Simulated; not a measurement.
Isolated molecules relaxed with PBE0-D4/def2-TZVP; ΔE leaves out vibrations. CCSD(T)/CBS is the MP2 limit (def2-TZVPP, def2-QZVPP) plus CCSD(T) − MP2 in def2-TZVPP, frozen cores. This one scheme is used for every species. DFT in def2-TZVPP. For Br outer-core shells are correlated without core-valence functions, which leaves a few kJ/mol of doubt a bond. Scalar relativity is left out up to krypton. Each species was taken in one conformer, which may not be the lowest.

`BrC[SiH2]Br` + `C=N` → `C=N[SiH2]Br` + `CBr`  (ligand exchange at the Si–C bond)

`BrC[SiH2]Br`:

```xyz
8

Br    2.090   -0.649   -0.965
C     0.653    0.562   -0.457
Si   -0.619   -0.487    0.424
Br   -2.303    0.832    1.042
H     1.087    1.332    0.179
H     0.273    1.017   -1.371
H    -0.031   -1.088    1.639
H    -1.151   -1.519   -0.491
```

`C=N`:

Z-matrix (Å, degrees):
```
C
N 1 1.261
H 1 1.096 2 124.9
H 1 1.092 2 118.8 3 -180.0
H 2 1.021 1 111.0 3 -0.0
```

`C=N[SiH2]Br`:

```xyz
8

C     0.391    1.238    0.839
N     0.738    0.081    0.483
Si   -0.147   -0.847   -0.686
Br   -0.969   -2.630    0.335
H    -0.496    1.766    0.455
H     0.986    1.787    1.577
H    -1.292   -0.092   -1.266
H     0.789   -1.303   -1.735
```

`CBr`:

Cartesian coordinates in Å:
```
C 0.096 0.147 -0.059
Br -0.908 -1.387 0.552
H 0.659 0.537 0.785
H -0.610 0.885 -0.428
H 0.763 -0.182 -0.850
```

```
      species  PBE0-D4 energy (Eh)
`BrC[SiH2]Br`          -5477.63361
        `C=N`            -94.55263
`C=N[SiH2]Br`          -2958.46557
        `CBr`          -2613.73439
```

(1) Work out ΔE.

Largest T1 diagnostic among the species: 0.012.

Answers

(1) ΔE = (-2958.46557) + (-2613.73439) − (-5477.63361) − (-94.55263) = -0.01372 Eh = -36.0 kJ/mol. CCSD(T)/CBS gives -35.6 kJ/mol.

In def2-TZVPP, CCSD(T) changes the Hartree–Fock value by +16.1 kJ/mol (the triples alone add +1.4 kJ/mol) and MP2 changes it by +13.3 kJ/mol.

Wall times of runs on species here (5 to 8 atoms): PBE0-D4/def2-TZVPP single point (4 runs), 0.8 to 4 s each on 2 to 4 threads; PBE0-D4/def2-TZVP relaxation (4 runs), 8.5 to 26 s each on 2 to 4 threads; CCSD(T)/def2-QZVPP single point, 21 s on 2 threads; CCSD(T)/def2-TZVPP single point (4 runs), 2.5 s to 3.4 min each on 2 to 4 threads. They ran on Arm Neoverse V1 or Arm Neoverse V2 (where recorded). Some hosts were shared, so the times are rough. The program was a development build.
